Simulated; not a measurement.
The numbers below are computed, except where a source is named.
Correlation energies from several functionals, in hartree. Species: Li [He] 2s1; Ru3+ [Kr] 4d5; Rb [Kr] 5s1; No [Rn] 5f14 7s2; Sc3+ [Ar]. Level of theory: non-relativistic Kohn-Sham, PBE, spin-polarised, spherical densities, point nucleus (a radial shooting solver on a logarithmic mesh with Libxc functionals). Every spin shell is full or empty, so the densities are truly spherical. Functionals are evaluated on that one density, not self-consistently.

functional,Li,Ru3+,Rb,No,Sc3+
PW92,-0.15072,-3.9149,-3.3448,-10.973,-1.5508
Wigner,-0.10418,-2.1029,-1.9277,-5.5276,-0.95265
Chachiyo,-0.14757,-3.8576,-3.2971,-10.863,-1.5250
PBE,-0.051003,-2.1351,-1.7989,-6.6148,-0.75398
AM05,-0.13163,-3.6403,-3.0923,-10.394,-1.4128
OP (B88),-0.061891,-1.9855,-1.7203,-5.5653,-0.78428
TPSS,-0.049222,-2.1363,-1.8008,-6.6121,-0.75842
r2SCAN,-0.046039,-2.1366,-1.8132,-6.6953,-0.74506

Run times: 5 timed runs behind this needed 0.15 to 0.51 s of wall time each (median 0.28 s), on one thread (processor not recorded).
